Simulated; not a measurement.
Geometry optimisation, RHF/def2-SVP.

input.yaml

```yaml
crystal:
  periodic: [false, false, false]
  atoms:
    - { symbol: Al, position_ang: [-1.009926, 0.557007, -0.186835] }
    - { symbol: Si, position_ang: [2.399012, -0.312828, 0.677962] }
    - { symbol: C, position_ang: [-0.879866, 0.306518, -2.128751] }
    - { symbol: O, position_ang: [-0.894207, 2.158321, 0.37167] }
    - { symbol: H, position_ang: [0.958066, -0.44284, 0.617571] }
    - { symbol: C, position_ang: [-1.339831, -0.943523, 1.041306] }
    - { symbol: H, position_ang: [2.846577, 0.773233, -0.221242] }
    - { symbol: H, position_ang: [2.783605, -0.005428, 2.072832] }
    - { symbol: H, position_ang: [3.003779, -1.596138, 0.255562] }
    - { symbol: H, position_ang: [-1.860202, 0.053457, -2.548282] }
    - { symbol: H, position_ang: [-0.208059, -0.514079, -2.400346] }
    - { symbol: H, position_ang: [-0.532392, 1.210912, -2.633584] }
    - { symbol: H, position_ang: [-1.039382, 2.539738, 1.219565] }
    - { symbol: H, position_ang: [-0.928105, -0.769021, 2.039403] }
    - { symbol: H, position_ang: [-2.408479, -1.155353, 1.1739] }
    - { symbol: H, position_ang: [-0.89049, -1.860175, 0.649267] }
basis:
  gaussian: { orbitals: def2-SVP }
hamiltonian:
  xc: hf
relax:
  f_tol: 0.03
  max_steps: 50
```

Launched with:

```bash
$ dft run input.yaml --threads 2 --pin off --max-ram 3072MiB --backend cpu --events-out ev --progress --plain --runs-dir out
```

Problem. Where does it end, and by what steps?

Solution. It did not converge within its limit. The force dipped under the threshold on the way, but the program's further checks kept it going. After 49 steps the energy has fallen by 0.267 eV; H9 moved furthest, 2.74 Å.

```csv
step,energy less start (eV),largest force component (eV/Å),accepted
0,0.0000,0.894,yes
2,-0.1819,0.456,yes
4,-0.2126,0.099,yes
6,-0.2177,0.066,yes
8,-0.2187,0.015,yes
10,-0.2176,0.229,no
12,-0.2211,0.115,yes
14,-0.2247,0.096,yes
16,-0.2361,0.203,yes
18,-0.2456,0.178,yes
20,-0.2528,0.080,yes
22,-0.2550,0.051,yes
24,-0.2564,0.037,yes
26,-0.2573,0.035,yes
28,-0.2578,0.032,yes
30,-0.2583,0.045,yes
32,-0.2595,0.066,yes
34,-0.2606,0.044,yes
36,-0.2616,0.055,yes
38,-0.2624,0.063,yes
40,-0.2637,0.098,yes
42,-0.2644,0.121,yes
44,-0.2648,0.186,no
46,-0.2661,0.063,yes
48,-0.2668,0.042,yes
49,-0.2672,0.033,yes
```

```xyz
16
Properties=species:S:1:pos:R:3
Al -1.191 -0.056 0.017
Si 3.395 0.439 0.387
C -0.981 -0.061 -1.932
O 0.159 0.437 0.935
H 2.838 -0.787 -0.229
C -2.855 -0.612 0.915
H 2.866 1.650 -0.278
H 3.100 0.469 1.838
H 4.873 0.413 0.222
H -1.805 0.463 -2.429
H -0.982 -1.084 -2.326
H -0.045 0.411 -2.245
H 0.242 0.517 1.870
H -2.812 -0.526 2.005
H -3.709 -0.016 0.572
H -3.094 -1.656 0.679
```

The run took 110 s on 2 threads of Arm Neoverse V2 (shared host), peak memory 0.3 GiB.
